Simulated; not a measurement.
Consider the redistribution: `O[B](Cl)[GaH2]` + `[AlH2][O]C[SiH3]` → `[AlH2][O][GaH2]` + `OB(Cl)C[SiH3]`.

Program: an electronic-structure code. Geometries: PBE0-D4/def2-TZVP. ΔE: electronic, gas phase. CCSD(T)/CBS adds triple-zeta CCSD(T) − MP2 to the extrapolated MP2 energy (def2 sets, frozen cores). Functionals use def2-TZVPP. B3LYP here is the variant with VWN-RPA as its local correlation; programs differ in this. For Ga outer-core shells are correlated without core-valence functions, which leaves a few kJ/mol of doubt a bond. Scalar relativity is left out up to krypton. Each species was taken in one conformer, which may not be the lowest.

`O[B](Cl)[GaH2]`:

Cartesian coordinates in Å:
```
O -0.656 1.503 -0.630
B 0.229 0.542 -0.312
Cl 1.946 0.790 -0.748
Ga -0.299 -1.232 0.669
H -0.267 2.263 -1.080
H -0.254 -1.342 2.237
H -0.698 -2.523 -0.135
```

`[AlH2][O]C[SiH3]`:

Cartesian coordinates in Å:
```
Al 0.783 -1.109 -1.908
O -0.143 0.019 -1.055
C -0.862 -0.031 0.154
Si -0.002 1.042 1.453
H 0.885 -2.584 -1.339
H 1.473 -0.585 -3.225
H -1.881 0.338 -0.012
H -0.962 -1.058 0.535
H -0.741 0.983 2.745
H 1.381 0.532 1.660
H 0.070 2.453 0.992
```

`[AlH2][O][GaH2]`:

```xyz
7

Al    0.832   -1.109   -0.970
O     0.010   -0.011   -0.009
Ga   -0.861    1.147    1.004
H     0.515   -2.652   -0.804
H     1.896   -0.563   -2.008
H    -2.194    1.702    0.410
H    -0.199    1.485    2.377
```

`OB(Cl)C[SiH3]`:

Z-matrix (Å, degrees):
```
C
Si 1 1.884
B 1 1.548 2 112.0
H 1 1.094 2 107.2 3 121.3
H 1 1.093 2 106.4 3 -122.0
H 2 1.487 1 110.3 3 -58.4
H 2 1.487 1 109.8 3 -178.2
H 2 1.486 1 110.4 3 61.8
Cl 3 1.784 1 120.4 2 -82.4
O 3 1.349 1 121.0 2 95.5
H 10 0.962 3 113.5 1 -177.6
```

Task: Is it downhill or uphill in electronic energy at CCSD(T)/CBS, and by how much? (Best estimate.)

Result: Computed: Downhill: ΔE = -233.8 kJ/mol.

Task: What do these levels give: B3LYP-D4, CAM-B3LYP-D4, r2SCAN, B3LYP, LC-ωPBE, HF/def2-QZVPP? (Best estimate.)

Result: the program gave: B3LYP-D4 -223.7, CAM-B3LYP-D4 -230.0, r2SCAN -234.4, B3LYP -222.4, LC-ωPBE -230.3, HF/def2-QZVPP -242.1 kJ/mol.

Largest T1 diagnostic among the species: 0.015.

At CCSD(T), def2-SVP lies −6.6 kJ/mol from the extrapolated value and def2-TZVPP −3.1 kJ/mol. Leaving LDA and LC-ωPBE aside and taking each functional with its dispersion term where it has one, the values, not all of them listed here, spread over 28.8 kJ/mol, from B97M-V to revPBE-D4. LDA lies −5.5 kJ/mol from PBE without D4.

Wall-clock times of runs on species here (7 to 11 atoms): revPBE-D4/def2-TZVPP single point (4 runs), 1.1 to 3.4 s each; LC-wPBE/def2-TZVPP single point (4 runs), 1.4 to 4.2 s each; CAM-B3LYP-D4/def2-TZVPP single point (4 runs), 1.7 to 5 s each; B97M-V/def2-TZVPP single point (4 runs), 2.8 to 16 s each; PBE0-D4/def2-TZVP relaxation (4 runs), 23 to 51 s each; PBE0-D4/def2-TZVP vibrational analysis (4 runs), 44 s to 3.6 min each. They ran on 2 to 4 threads of Arm Neoverse V1 or Arm Neoverse V2 (where recorded). Some hosts were shared, so the times are rough. The program was a development build.
